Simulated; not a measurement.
Reaction (formal exchange of groups at the Si–C bond): `C[Si](N)(N)N` + `COC(O)(F)F` → `N[Si](N)(N)F` + `COC(C)(O)F`

Calculated with an electronic-structure code (gas phase, PBE0-D4/def2-TZVP geometries, no zero-point term in ΔE). CBS: MP2 limit from def2 TZ/QZ plus the TZ coupled-cluster correction, frozen cores. DFT in def2-TZVPP. One conformer a species, not always the lowest.

```csv
level,ΔE (kJ/mol)
PBE-D4,-142.6
B2PLYP,-158.6
HF/def2-TZVPP,-159.0
MP2/CBS(def2),-168.3
```

(1) What does CCSD(T)/CBS give? (Estimate.)

Largest T1 diagnostic among the species: 0.011.

## Answers

(1) The calculation gave: -162.8 kJ/mol. The listed levels differ from it by 20.2, 4.2, 3.8, -5.5 kJ/mol.

From PBE to PBE0 (25 % exact exchange), in def2-TZVPP and without D4, ΔE moves by −3.7 kJ/mol.

CCSD(T)/CBS has its own doubt, a few kJ/mol and more with outer-core shells, so smaller differences from it don't rank the levels.

Wall-clock times of runs on species here: CCSD(T)/def2-TZVPP single point (4 runs), 3.9 s to 4.5 min each. They ran on 2 to 4 threads of various AMD EPYC, Arm Neoverse and Intel Xeon processors, plus one NVIDIA H100 GPU for one of the runs. Shared hosts and GPUs; development build.
